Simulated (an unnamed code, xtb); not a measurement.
PBE against CCSD(T) for ZrH3(OH), multiplicity 1. Each level is taken at its own relaxed geometries (xtb for GFN1-xTB, GFN2-xTB; the unnamed code for the rest; where no basis is named, def2-TZVP with def2 ECPs; correlated levels with the program's default frozen cores; DFT functionals carry a dispersion term only where D3 is named).

The structure compared is the lowest at CCSD(T) among those that both levels reach and that pass the checks made (modes over 15 cm⁻¹, clear bonding, no singlet with degenerate open orbitals and, where defined, T1 under 0.022 for singlets or 0.03 for open shells and <S²> within 0.1 of the pure value). Its geometry at PBE:

```xyz
6

Zr     0.2088     0.4260     0.2256
H      0.0437     0.1842     2.0700
H      1.9926     0.4938    -0.3231
H     -0.7770     1.8886    -0.3880
O     -0.5431    -1.1051    -0.5849
H     -0.9251    -1.8876    -0.9996
```
Charge 0, spin multiplicity 1.

| quantity | GFN1-xTB | GFN2-xTB | PBE | CAM-B3LYP | CCSD(T) |
|---|---|---|---|---|---|
| mean O–H bond (Å) | 0.961 | 0.963 | 0.965 | 0.955 | ___ |
| mean O–Zr bond (Å) | 1.867 | 1.889 | 1.889 | 1.887 | ___ |
| mean Zr–H bond (Å) | 1.838 | 1.875 | 1.867 | 1.860 | ___ |
| highest mode (cm⁻¹) | 3680 | 3587 | 3838 | 3963 | ___ |
| harmonic zero-point energy (kcal/mol) | 17.27 | 15.22 | 17.77 | 18.53 | ___ |

Question: Estimate the withheld CCSD(T) values from the levels shown.

Answer: 
- mean O–H bond (Å), CCSD(T): 0.958
- mean O–Zr bond (Å), CCSD(T): 1.891
- mean Zr–H bond (Å), CCSD(T): 1.862
- highest mode (cm⁻¹), CCSD(T): 3942
- harmonic zero-point energy (kcal/mol), CCSD(T): 18.55

PBE − CCSD(T): mean O–H bond (Å) +0.007; mean O–Zr bond (Å) -0.002; mean Zr–H bond (Å) +0.005; highest mode (cm⁻¹) -104; harmonic zero-point energy (kcal/mol) -0.78.

The ab initio and DFT runs are restricted. CCSD(T) started from a stationary point reached with CAM-B3LYP/def2-TZVP with def2 ECPs. Only some starts were tried; other isomers or loose complexes may lie lower. Modes are matched by rank, not by symmetry. 

CCSD(T) is a level with limits of its own, so these are differences from it and not errors. Differences are taken before rounding.
Like structures have the same bonds, angles within 12° and torsions within 30°; open shells and d-metal species must also agree within 0.045 Å and 12 % in the top mode, and such a diatomic may not be both longer by over 0.015 Å and stiffer by over 3 % at one level, to screen out the grossest mismatches of electronic state.
CCSD(T): Frozen orbitals beyond the core potentials: 1.
Bonds are judged by distance (1.2 times the sum of covalent radii, 1.32 for bridging hydrogen, 1.5 where pieces are held stiffly; atoms across a flat four-ring of two O, N, S or halogen bridges, and doubly bridged s-block atoms, are not joined).
